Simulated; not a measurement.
H3FGeSi, SMILES `[F][Ge][SiH3]` (charge 0, multiplicity 3).

Z-matrix (Å, degrees):
```
Si
H 1 1.4778
H 1 1.4805 2 111.70
H 1 1.4805 2 111.70 3 124.17
Ge 1 2.4541 2 102.41 4 117.92
F 5 1.7744 1 109.54 2 180.00
```
Charge 0, spin multiplicity 3.

Q: For this triplet (an excited state; such germylenes have singlet ground states), with 15 core orbitals frozen, give the CASSCF energy, the corrected energy and the weight of the reference for frozen-core fic-MRCISD+Q@CASSCF(2e,2o)/cc-pVTZ // B3LYP-D3(BJ)/def2-TZVP run with an electronic-structure code.

A: 
- CASSCF energy: -2465.5535 Ha
- corrected energy: -2466.1107 Ha
- weight of the reference: 0.883
